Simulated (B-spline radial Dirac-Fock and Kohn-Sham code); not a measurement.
Level of theory: Dirac-Fock energy differences between relaxed states, corrected for Breit and QED terms; a radial atomic solver. Free neutral atoms.

Question: Order these X-ray lines by photon energy, lowest first.
A. Tc Lβ6
B. Nb Lγ3
C. Zr Lγ5
D. Cm Mζ1
E. Rn Mζ1
F. Bk Mζ1

Answer: E (2089.1 eV), C (2252.0 eV), A (2604.4 eV), B (2669.4 eV), D (2798.6 eV), F (2875.0 eV).

Values without a named source are computed, but for edge energies of neutral atoms, which are taken from tables.
